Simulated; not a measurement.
Si6C⁻, relaxed as a doublet with UKS PBE-D4/def2-SVPD, starting from the GFN1-xTB geometry. Force threshold 0.02 eV/Å.

The structure comes from a short search, and lower isomers may exist.

Start:

```
atom    x (Å)    y (Å)    z (Å)
  C1  -1.0119   0.7686   0.6063
 Si2   0.4563   0.4296   1.6264
 Si3   2.1645   0.6963  -0.0647
 Si4  -2.2968   0.2452  -0.6400
 Si5   0.0206   0.7280  -1.1558
 Si6  -0.7847  -1.3932   0.1816
 Si7   1.4520  -1.4745  -0.5537
```

Question: Estimate the energy that the relaxation releases and the steps that it takes.

Answer: 0.21 eV, in 9 steps; 30 s on 4 threads of Arm Neoverse V1 on a shared host. No frequencies were taken in this run, so the end may be a saddle point.

Question: Does the start keep its bonding?

Answer: By distances, no bond broke or formed. The bond that changes most is Si4–Si6, from 2.38 to 2.50 Å (atoms count from 1).

Question: Predict the relaxed structure.

Answer: 
```xyz
7

C    -1.0321    0.6485    0.5882
Si    0.4856    0.3539    1.5813
Si    2.2468    0.8524   -0.1476
Si   -2.3765    0.4222   -0.6004
Si    0.0552    0.6143   -1.1462
Si   -0.8905   -1.4510    0.1275
Si    1.5115   -1.4403   -0.4028
```
Bond lengths: 8 × Si–Si 2.42 to 2.63 Å; 4 × C–Si 1.81 to 2.15 Å.
